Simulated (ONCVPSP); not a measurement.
# Building the ONCV potential for Zn (Z = 30) (LDA (Perdew-Wang 92), scalar-relativistic).

Zn (Z = 30), optimised norm-conserving Vanderbilt (ONCV), made with ONCVPSP 4.0.1 (LDA (Perdew-Wang 92), scalar-relativistic). Core [Ar], reference 3d10 4s1.5 4p0.5. Waves: 4s: rc 1.55 bohr, ncon 4, nbas 8, qcut 4.5 1/bohr, 2 projectors, debl 3.2 Ha; 4p: rc 3.20 bohr, ncon 3, nbas 7, qcut 2.9 1/bohr, 3 projectors, debl 2.4 Ha; 3d: rc 1.45 bohr, ncon 5, nbas 10, qcut 11 1/bohr, 2 projectors, debl 3.4 Ha. Local part: polynomial inside 1.00 bohr (lpopt 5, dvloc0 0 Ha). Core correction: Teter function, fcfact 5.75, rcfact 1.1.

All-electron outer shells of the reference configuration (LDA (PZ), scalar-relativistic, ld1.x):

```json
{"shell": "3s", "level (eV)": "-129.79", "outermost node (bohr)": "0.28", "outermost maximum (bohr)": "0.59"}
{"shell": "3p", "level (eV)": "-84.43", "outermost node (bohr)": "0.25", "outermost maximum (bohr)": "0.59"}
{"shell": "3d", "level (eV)": "-11.57", "outermost node (bohr)": "–", "outermost maximum (bohr)": "0.56"}
{"shell": "4s", "level (eV)": "-6.99", "outermost node (bohr)": "0.85", "outermost maximum (bohr)": "2.06"}
{"shell": "4p", "level (eV)": "-1.81", "outermost node (bohr)": "0.92", "outermost maximum (bohr)": "2.93"}
```

Problem. Does the generator finish with these settings?

Solution. No. ONCVPSP 4.0.1 stopped with "optimize: ERROR ps0norm > uunorm, code will stop": the continuity conditions at rc already need more norm inside rc than the all-electron wave has, so norm conservation cannot be met. It happened in the s channel.

Cost: the ONCVPSP run behind this lasted 0.39 s of wall time on one thread (processor not recorded).
